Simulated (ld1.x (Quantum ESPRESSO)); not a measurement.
Cutoff test, berkelium (Bk), TM semilocal

Bk (Z = 97), norm-conserving Troullier–Martins (semilocal form), made with ld1.x (Quantum ESPRESSO) 7.5 (PBE, scalar-relativistic). Core [Xe] 4f14 5d10 6s2, reference 5f9 6p6 6d1 7s1 7p0. Waves: 7s (bound): rc 3.15 bohr; 6p (bound): rc 2.75 bohr; 5f (bound): rc 0.90 bohr; 6d (bound): rc 4.00 bohr. Local part: the d channel. Core correction: none.

The pseudo-atom Hamiltonian at the reference potential is diagonalised in spherical Bessel functions j_l(qr) that vanish at 20 bohr, with q² up to the cutoff. All-electron valence levels (Ry): 7s -0.2887, 6p -1.7281, 7p -0.0732, 5f -0.2462, 6d -0.0644.

Question: How do the lowest levels (Ry) of each channel move with the cutoff, and are there ghosts?

Answer:

```
cutoff (Ry)     s #1     p #1     p #2     f #1    f #2     d #1  Σ f·Δε (mRy)
          8  -0.2876  -1.6940  -0.0712   0.0627  0.1856  -0.0610        2989.2
         18  -0.2887  -1.7277  -0.0767   0.0627  0.1853  -0.0644        2782.4
         35  -0.2887  -1.7281  -0.0767   0.0627  0.1847  -0.0644        2779.7
         55  -0.2887  -1.7281  -0.0767   0.0626  0.1823  -0.0644        2779.2
         90  -0.2887  -1.7281  -0.0767  -0.0364  0.0630  -0.0644        1887.9
        140  -0.2887  -1.7281  -0.0767  -0.2071  0.0628  -0.0644         351.9
        230  -0.2887  -1.7281  -0.0767  -0.2455  0.0628  -0.0644           6.1
        400  -0.2887  -1.7281  -0.0767  -0.2462  0.0628  -0.0644           0.0
```

Result: no extra level below or beside the all-electron valence levels (s, p, f, d tested); the semilocal form is local in each channel, so this says nothing of the separable form that plane-wave codes build from it; 10 mRy is reached at 230 Ry and 1 mRy at 300 Ry.

2 of 7 tests not solved or not reliable.

Timing: the calculation behind this took 5.8 s of wall time on one thread (processor not recorded).
